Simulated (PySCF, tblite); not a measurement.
Isomers of CH7NO2Si2, one GFN2-xTB conformer each. Single-point energies are computed at PBE0/pcSseg-1 (PySCF, gas phase, no added dispersion term), electronic only.

```tsv
SMILES	GFN2-xTB relative energy (kcal/mol)
O=CN[SiH2][SiH2]O	17.6
NC(=O)[SiH2]O[SiH3]	0.0
```

Conformers: `[O:1]=[CH:2][NH:3][SiH2:4][SiH2:5][OH:6]` with O1–C2–N3–Si4 2°, C2–N3–Si4–Si5 -50°, N3–Si4–Si5–O6 69°, Si4–Si5–O6–H -35°; `[NH2:1][C:2](=[O:3])[SiH2:4][O:5][SiH3:6]` with H–N1–C2–O3 180° and 0°, N1–C2–Si4–O5 2°, C2–Si4–O5–Si6 175°.

Task: What does PBE0/pcSseg-1 give for the same structures?

Result: 
```csv
SMILES,PBE0/pcSseg-1 E (Eh),PBE0/pcSseg-1 (kcal/mol),GFN2-xTB (kcal/mol),point group
NC(=O)[SiH2]O[SiH3],-826.02049,0.0,0.0,–
O=CN[SiH2][SiH2]O,-826.01225,5.2,17.6,C1
```

Both levels put the same isomer lowest. As drawn, the lower has an Si–C bond, which the higher lacks; the higher has an O–H bond and an Si–Si bond, which the lower lacks.

Task: Which frontier levels, dipoles and rotational constants go with these structures?

Result: 
```csv
SMILES,"HOMO (eV, PBE0/pcSseg-1)",LUMO (eV),dipole (D),"A, B, C (MHz)"
NC(=O)[SiH2]O[SiH3],-6.90,-0.18,4.00,"5735, 1105, 947.1"
O=CN[SiH2][SiH2]O,-7.85,-0.38,4.33,"3225, 1833, 1286"
```

Task: What happens when harmonic zero-point energies from GFN2-xTB frequencies are added?

Result: 
```csv
SMILES,ZPE (kcal/mol),electronic (kcal/mol),with ZPE (kcal/mol)
NC(=O)[SiH2]O[SiH3],49.6,0.0,0.0
O=CN[SiH2][SiH2]O,51.3,5.2,6.9
```

The zero-point energies span 1.7 kcal/mol. The order is unchanged.

Wall-clock times with 13 atoms in the input: PBE0/pcSseg-1 NMR shielding in PySCF (2 runs), 29 to 38 s each. They ran on one thread of Arm Neoverse N1. Each time covers all that its run computed. The hosts were shared, so the times are rough.
